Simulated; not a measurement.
Reaction (redistribution): `O[SiH](O)S` + `CB(C)C=O` → `O=C[SiH](O)S` + `CB(C)O`

Isolated molecules relaxed with PBE0-D4/def2-TZVP; ΔE leaves out vibrations. CBS: MP2 limit from def2 TZ/QZ plus the TZ coupled-cluster correction, frozen cores. Functionals use def2-TZVPP. Each species was taken in one conformer, which may not be the lowest.

`O[SiH](O)S`:

Z-matrix (Å, degrees):
```
Si
O 1 1.629
S 1 2.137 2 115.3
O 1 1.641 2 106.1 3 -122.0
H 1 1.476 2 107.0 3 115.4
H 2 0.959 1 117.6 3 88.8
H 3 1.345 1 94.4 2 -64.7
H 4 0.959 1 116.5 2 161.4
```

`CB(C)C=O`:

```xyz
12

C    -0.130   -1.343   -0.715
B     0.057    0.048   -0.037
C    -1.029    0.751    0.833
C     1.456    0.775   -0.190
O     2.360    0.532    0.581
H    -0.290   -1.164   -1.789
H    -0.991   -1.906   -0.351
H     0.769   -1.962   -0.653
H    -2.040    0.367    0.682
H    -1.032    1.841    0.761
H    -0.752    0.525    1.875
H     1.623    1.535   -0.997
```

`O=C[SiH](O)S`:

Cartesian coordinates in Å:
```
O -1.676 0.872 -0.828
C -0.489 1.059 -0.683
Si 0.595 -0.437 -0.149
O -0.449 -1.691 -0.207
S 1.430 -0.036 1.764
H -0.072 2.081 -0.822
H 1.771 -0.640 -1.025
H -1.351 -1.405 -0.397
H 0.241 0.197 2.347
```

`CB(C)O`:

```xyz
11

C    -1.463   -0.225    0.199
B     0.041    0.202    0.335
C     1.120   -0.179   -0.749
O     0.380    0.922    1.443
H    -2.033   -0.071    1.116
H    -1.938    0.366   -0.593
H    -1.563   -1.270   -0.111
H     2.078    0.337   -0.639
H     1.321   -1.256   -0.694
H     0.751    0.001   -1.763
H     1.307    1.173    1.456
```

```csv
species,ωB97M-V energy (Eh)
`O[SiH](O)S`,-840.68096
`CB(C)C=O`,-218.57682
`O=C[SiH](O)S`,-878.71108
`CB(C)O`,-180.55591
```

(1) Work out ΔE.

Largest T1 diagnostic among the species: 0.014.

Answers

(1) ΔE = (-878.71108) + (-180.55591) − (-840.68096) − (-218.57682) = -0.00921 Eh = -0.25 eV. CCSD(T)/CBS gives -0.23 eV.

In def2-TZVPP, CCSD(T) changes the Hartree–Fock value by −0.15 eV (the triples alone add −0.03 eV) and MP2 changes it by −0.12 eV. From PBE to PBE0 (25 % exact exchange), in def2-TZVPP and without D4, ΔE moves by +0.05 eV.

Wall-clock times of runs on species here (8 to 12 atoms): PBE0-D4/def2-TZVPP single point (4 runs), 2 to 8 s each; B97M-V/def2-TZVPP single point (3 runs), 10 to 15 s each; wB97M-V/def2-TZVPP single point (4 runs), 6.5 to 20 s each; PBE0-D4/def2-TZVP relaxation (4 runs), 26 s to 3.5 min each; CCSD(T)/def2-TZVPP single point (4 runs), 59 s to 3.1 min each; PBE0-D4/def2-TZVP vibrational analysis (3 runs), 1.8 to 4.7 min each. They ran on 2 to 4 threads of various Arm Neoverse and Intel Xeon processors (where recorded). Some hosts were shared, and the program was a development build.
